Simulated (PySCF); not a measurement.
Level of theory: PBE-D3(BJ)/def2-TZVP // PBE0-D3(BJ)/def2-SVP (PySCF). Isolated molecules, 0 K electronic values unless said otherwise. One relaxed conformer stands for a flexible species; it need not be the lowest. Excitations are Tamm–Dancoff values on a coarser integration grid. The basis has no diffuse functions, so Rydberg states are missing or too high.

Reference species (SMILES): `s1cccc1[C]1=CC=[CH][GeH2]1` (Ge–C–C–S torsion 180°) (neutral, multiplicity 1).

S1 oscillator strength: 0.467
HOMO: -5.03 eV
S1–T1 gap (TDA): 1.50 eV
HOMO–LUMO gap: 2.37 eV

Changed species: `B1C=CC=C1c1cccs1` (C–C–C–S torsion 0°) (E = [BH]; the reference has E = [GeH2]).

**Question.** Give the shifts of the S1 oscillator strength, HOMO, S1–T1 gap (TDA) and HOMO–LUMO gap.

**Answer.** the S1 oscillator strength drops by 0.382, to 0.085; the HOMO rises by 0.07 eV, to -4.96 eV; the S1–T1 gap (TDA) falls by 0.56 eV, to 0.94 eV; the HOMO–LUMO gap decreases by 1.25 eV, to 1.12 eV.
